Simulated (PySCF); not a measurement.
BH₂Cl, SMILES ClB.

Geometry: B3LYP-D3(BJ)/def2-TZVP.

Method: TDA-ωB97X/def2-TZVPD run with PySCF.

Vertical excitations.  State labels are in the subgroup C2v.

Question: Give excitation energies, oscillator strengths and character. (An estimate is asked for; the answer gives what the named calculation found.)

Answer: 
```json
[
 {"state": "S1", "symmetry": "A2", "energy (eV)": "5.27", "λ (nm)": "235", "f": "0.000", "main pairs": "HOMO→LUMO 96 %"},
 {"state": "S2", "symmetry": "A1", "energy (eV)": "7.73", "λ (nm)": "160", "f": "0.137", "main pairs": "HOMO−1→LUMO 91 %"},
 {"state": "S3", "symmetry": "B1", "energy (eV)": "7.80", "λ (nm)": "159", "f": "0.010", "main pairs": "HOMO−2→LUMO 97 %"},
 {"state": "S4", "symmetry": "A2", "energy (eV)": "7.97", "λ (nm)": "156", "f": "0.000", "main pairs": "HOMO−3→LUMO 96 %"},
 {"state": "S5", "symmetry": "B2", "energy (eV)": "8.40", "λ (nm)": "148", "f": "0.013", "main pairs": "HOMO→LUMO+1 78 %"},
 {"state": "S6", "symmetry": "B2", "energy (eV)": "8.99", "λ (nm)": "138", "f": "0.036", "main pairs": "HOMO→LUMO+2 69 %, HOMO→LUMO+10 15 %"},
 {"state": "S7", "symmetry": "A1", "energy (eV)": "9.58", "λ (nm)": "129", "f": "0.072", "main pairs": "HOMO→LUMO+3 93 %"},
 {"state": "S8", "symmetry": "A2", "energy (eV)": "9.67", "λ (nm)": "128", "f": "0.000", "main pairs": "HOMO→LUMO+4 94 %"},
 {"state": "S9", "symmetry": "B1", "energy (eV)": "9.75", "λ (nm)": "127", "f": "0.127", "main pairs": "HOMO−1→LUMO+1 70 %, HOMO−1→LUMO+2 13 %"},
 {"state": "S10", "symmetry": "B2", "energy (eV)": "10.17", "λ (nm)": "122", "f": "0.002", "main pairs": "HOMO→LUMO+5 74 %"},
 {"state": "T1", "symmetry": "A2", "energy (eV)": "4.88", "λ (nm)": "254", "f": "0", "main pairs": "HOMO→LUMO 93 %"},
 {"state": "T2", "symmetry": "A1", "energy (eV)": "6.35", "λ (nm)": "195", "f": "0", "main pairs": "HOMO−1→LUMO 96 %"},
 {"state": "T3", "symmetry": "B1", "energy (eV)": "7.09", "λ (nm)": "175", "f": "0", "main pairs": "HOMO−2→LUMO 94 %"},
 {"state": "T4", "symmetry": "A2", "energy (eV)": "7.49", "λ (nm)": "165", "f": "0", "main pairs": "HOMO−3→LUMO 91 %"}
]
```
Triplets are in the Tamm–Dancoff approximation.
